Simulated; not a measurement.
Results of a calculation; reference values are marked as such.
Mo+, 41 electrons, occupied as [Kr] 4d3 5s1 5p1 (not the ground configuration).

Level of theory: Dirac Kohn-Sham, BLYP, spin-unpolarised, spherical densities, point nucleus; open shells are shared between the two j in proportion to 2j + 1 (a radial shooting solver on a logarithmic mesh with Libxc functionals).

Energy parts (eV):
part                       energy
total                 -110183.934
kinetic                114262.090
electron-nucleus      -265611.129
Hartree                 44530.949
exchange-correlation    -3365.843

Orbitals (lengths in bohr, moments of r in powers of bohr; <r^-3> diverges for s and p1/2; r(90%) holds 90 % of the orbital's charge):
orbital      occ.  eigenvalue (eV)  <r^-3>  r(90%)
1s1/2           2        -19832.01       -  0.0630
2s1/2           2        -2813.717       -   0.237
2p1/2           2        -2589.970       -   0.214
2p3/2           4        -2483.352    2398   0.220
3s1/2           2        -491.3318       -   0.634
3p1/2           2        -406.2303       -   0.641
3p3/2           4        -388.6725   400.1   0.656
3d3/2           4        -238.1762   58.38   0.661
3d5/2           6        -234.8508   55.65   0.666
4s1/2           2         -78.9757       -    1.60
4p1/2           2         -54.5242       -    1.77
4p3/2           4         -51.9382   59.05    1.81
4d3/2         1.2         -16.4371   4.797    2.66
4d5/2         1.8         -16.1715   4.545    2.69
5s1/2           1         -12.7979       -    4.35
5p1/2    0.333333          -8.1941       -    5.37
5p3/2    0.666667          -7.9412   5.792    5.48

The highest occupied level is 5p3/2 at -7.941 eV. The density falls to 0.001 e/bohr^3 at r = 4.71 bohr. Summed over all electrons, <r^2> = 52.80 bohr^2, which gives a Langevin (diamagnetic) susceptibility term of -41.8 x 10^-6 cm^3/mol.

Run time: the run behind this took 0.19 s of wall time on one thread (processor not recorded).
